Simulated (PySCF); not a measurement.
## Computed properties of Al(Me)(OH)2(SH2) (CH7AlO2S), SMILES S.[OH][Al]([OH])[CH3] (of its parts, which are bonded in the computed structure), neutral, multiplicity 1

Al(Me)(OH)2(SH2) (CH7AlO2S), SMILES S.[CH3][Al]([OH])[OH] (of its parts, which are bonded in the computed structure), neutral, multiplicity 1. Coordinates come from a r2SCAN-D4/def2-SVP optimisation. The structure was generated by enumeration; whether it is a known compound was not checked. Other conformers were not sampled. All values are computed for the isolated molecule unless a solvent is named; none is compared with measurement here.

**Structure.** All 30 harmonic modes at r2SCAN-D4/def2-SVP (PySCF) are real, so it is a minimum.

**Vibrations.** The strongest infrared lines (harmonic, unscaled, degenerate partners summed) lie at 874 cm⁻¹ (135 km/mol, Al 48 %, O 40 %, H 11 %), 546 cm⁻¹ (132 km/mol, H 73 %, O 17 %, C 10 %), 652 cm⁻¹ (124 km/mol, H 70 %, C 19 %). The softest mode is at 67 cm⁻¹ and the zero-point energy is 50.0 kcal/mol.

**Electronic structure.** ωB97X/def2-TZVP (PySCF) places the frontier levels at -10.07 and 2.12 eV, a gap of 12.19 eV, and gives a dipole moment of 1.58 D and a mean polarisability of 63.4 bohr³. PBE/def2-TZVP (PySCF) at the same geometry gives -6.26 and -1.06 eV, so its gap is 6.99 eV narrower. An orbital gap is neither the optical nor the fundamental gap.

**Excitations.** TDDFT-PBE0/def2-SVPD (PySCF) has S1 at 6.34 eV (196 nm, f = 0.056, bright); the most intense of the 10 singlets computed lies at 7.73 eV (f = 0.08). T1 (TDA) is at 6.03 eV. TDDFT-PBE/def2-SVPD (PySCF) puts S1 at 5.36 eV. No vertical singlet excitation falls in the visible range (under 3.1 eV).

**NMR.** GIAO shifts at B3LYP/pcSseg-1 (PySCF) (non-relativistic, atoms alike by connectivity averaged): ¹³C at -11.0 ppm against TMS; ¹H from -0.3 to 3.7 ppm against TMS.
